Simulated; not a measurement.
Harmonic frequencies (cm⁻¹) at PBE0-D4/def2-TZVP from the program: 70, 102, 106, 127, 140, 150, 309, 448, 500, 537, 551, 569, 664, 686, 737, 755, 757, 1187, 1218, 1222, 1449, 1454, 1456, 1461, 1654, 1656, 1870, 3034, 3034, 3112, 3114, 3116, 3117, 3498, 3623, 3624.

Each molecule was computed in one conformer, which needn't be the lowest.

(1) Which molecule is it?
A. `C[NH+](C)[GaH3-]`
B. `CC#[N+][B-](C)(Cl)Cl`
C. `[CH3][GaH-]([CH3])[NH3+]`
D. `C[NH+](C)[GaH3-]`

## Answers

(1) C.

Wall times of runs on species here: PBE0-D4/def2-TZVP vibrational analysis (3 runs), 3.5 to 7.5 min each. They ran on 4 to 8 threads of AMD EPYC or Arm Neoverse V1 (where recorded). Some shared hosts; development build.
